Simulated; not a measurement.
One change: `Nc1cccnc1` becomes `Fc1cccnc1`.

PBE0-D4/def2-TZVP geometries, multiplicity 1. Each molecule was computed in one conformer, which needn't be the lowest.

```tsv
property	`Nc1cccnc1`
HOMO energy (PBE0/def2-TZVPP) / eV	-6.27
LUMO energy (ωB97M-V/def2-TZVPP) / eV	1.45
ideal-gas entropy at 298 K and 1 bar (rigid rotor, harmonic PBE0-D4/def2-TZVP) / J/(mol·K)	314
LUMO energy (PBE0/def2-TZVPP) / eV	-0.59
size of the dipole moment (ωB97M-V/def2-TZVPP) / D	3.20
HOMO–LUMO gap (B3LYP/def2-TZVPP) / eV	5.28
```

Q: What does the change do to each property? (Best estimate.)

A: the program gave:
| property | `Fc1cccnc1` | shift |
| --- | --- | --- |
| HOMO energy (PBE0/def2-TZVPP) / eV | -7.62 | -1.35 |
| LUMO energy (ωB97M-V/def2-TZVPP) / eV | 0.98 | -0.47 |
| ideal-gas entropy at 298 K and 1 bar (rigid rotor, harmonic PBE0-D4/def2-TZVP) / J/(mol·K) | 305 | -9 |
| LUMO energy (PBE0/def2-TZVPP) / eV | -1.11 | -0.52 |
| size of the dipole moment (ωB97M-V/def2-TZVPP) / D | 2.02 | -1.18 |
| HOMO–LUMO gap (B3LYP/def2-TZVPP) / eV | 6.10 | 0.82 |

With PBE0 the HOMO falls by 1.35 eV and the LUMO falls by 0.52 eV, so the gap widens by about 0.83 eV. PBE moves the HOMO by -0.85 eV and ωB97M-V by -1.38 eV. The zero-point energy changes by -65.0 kJ/mol with -6 modes. Dipoles are sizes alone; their direction can turn.

B3LYP here is the variant with VWN-RPA as its local correlation; programs differ in this.

Positive LUMOs are unbound, so they and the gaps depend on the basis.

Wall times of runs on species here (11 to 13 atoms): PBE0-D4/def2-TZVPP single point (2 runs), 2.8 to 4 s each on 2 to 4 threads, plus one NVIDIA H100 GPU for one of the runs; PBE0-D4/def2-TZVP vibrational analysis (2 runs), 1.8 to 2.9 min each on 2 to 4 threads, plus one NVIDIA H100 GPU for one of the runs. They ran on AMD EPYC 7B13 or AMD EPYC 7R13. The hosts and some GPUs were shared, and the program was a development build.
